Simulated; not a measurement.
CH$_{7}$AlO$_{2}$Si, SMILES `C[O][Al]([OH])[SiH3]`. Total charge 0; spin multiplicity 1.

Z-matrix (Å, degrees):
```
C
O 1 1.396
H 1 1.095 2 110.2
H 1 1.098 2 112.6 3 120.6
H 1 1.095 2 110.2 3 -118.9
Al 2 1.686 1 136.1 3 -120.8
Si 6 2.438 2 122.9 1 0.0
O 6 1.691 2 118.8 1 180.0
H 7 1.491 6 111.3 2 -0.5
H 7 1.490 6 111.3 2 119.5
H 7 1.490 6 111.3 2 -120.4
H 8 0.956 6 123.5 2 -0.0
```

(1) List the harmonic frequencies (cm⁻¹, unscaled) at PBE0-D4/def2-TZVP. (An estimate is asked.)

(2) Is this a minimum?

(3) Give the ideal-gas thermochemistry at 298.15 K and 1 bar (rigid rotor, harmonic oscillator; point group Cs, symmetry number 1).

Results:

(1) The program gave: 34, 79, 92, 107, 149, 197, 224, 360, 374, 457, 467, 609, 722, 857, 892, 938, 940, 1179, 1191, 1231, 1486, 1494, 1502, 2201, 2210, 2213, 3002, 3065, 3080, 3952.

(2) Yes, all 30 modes are real.

(3) Zero-point energy 211.2 kJ/mol; H(298) − E = 238.4 kJ/mol; entropy 402.9 J/(mol·K), of which translation 167.0, rotation 117.3, vibration 118.6; G(298) − E = 118.2 kJ/mol. Modes under 100 cm⁻¹ are hindered rotations or soft bends, so the harmonic entropy is rough.

Wall times of runs on this molecule (12 atoms): PBE0-D4/def2-TZVP vibrational analysis, 94 s; PBE0-D4/def2-TZVP relaxation, 1.8 min. They ran on 4 threads of Arm Neoverse V1 (where recorded). Some hosts were shared, so the times are rough. The program was a development build.
